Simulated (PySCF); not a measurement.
Someone meant to run SVWN5/def2-SVP run with PySCF on C3H6, charge -1, doublet, at a GFN2-xTB geometry (a state made from the parent by changing its charge; the spin is typed, not shown lowest) (in this run its highest filled SCF level lies above zero, so its values depend strongly on the basis, on diffuse functions most of all).

PySCF was given this input:
```python
from pyscf import gto, scf, dft

mol = gto.M(
    atom='''
C 
C  1 1.502926
C  2 1.455086 1 117.433463
H  1 1.121858 2 115.927958 3 71.884195
H  1 1.102245 4 105.555336 2 -123.730640
H  1 1.095778 5 107.427137 4 112.621292
H  2 1.104416 3 113.925689 1 133.775369
H  3 1.102453 2 114.497308 7 -177.510513
H  3 1.102015 8 110.340329 2 -130.620935
''',
    basis='df2-svp',
    charge=-1,
    spin=1,
    verbose=4,
)

mf = dft.UKS(mol)
mf.xc = 'lda,vwn'
mf.kernel()
```

It wrote (shortened):

```
Traceback (most recent call last):
  File "site-packages/pyscf/gto/basis/__init__.py", line 695, in load
  File "site-packages/basis_set_exchange/api.py", line 213, in get_basis
  File "site-packages/basis_set_exchange/api.py", line 84, in _get_basis_metadata
KeyError: 'Basis set df2-svp does not exist'

During handling of the above exception, another exception occurred:

Traceback (most recent call last):
  File "input.py", line 3, in <module>
  File "site-packages/pyscf/gto/mole.py", line 119, in M
  File "site-packages/pyscf/gto/mole.py", line 2563, in build
  File "site-packages/pyscf/gto/mole.py", line 458, in format_basis
  File "site-packages/pyscf/gto/mole.py", line 493, in converter
  File "site-packages/pyscf/gto/mole.py", line 486, in load
  File "site-packages/pyscf/gto/basis/__init__.py", line 698, in load
pyscf.lib.exceptions.BasisNotFoundError: df2-svp
```

Task: Why isn't this the intended calculation, and what should change?

Result: The basis name is misspelt as df2-svp. The program stops before any SCF cycle: `pyscf.lib.exceptions.BasisNotFoundError: df2-svp`. Mend: type def2-SVP.
```diff
 ''',
-    basis='df2-svp',
+    basis='def2-svp',
     charge=-1,
```
The mended run converges to -116.59785 Eh.
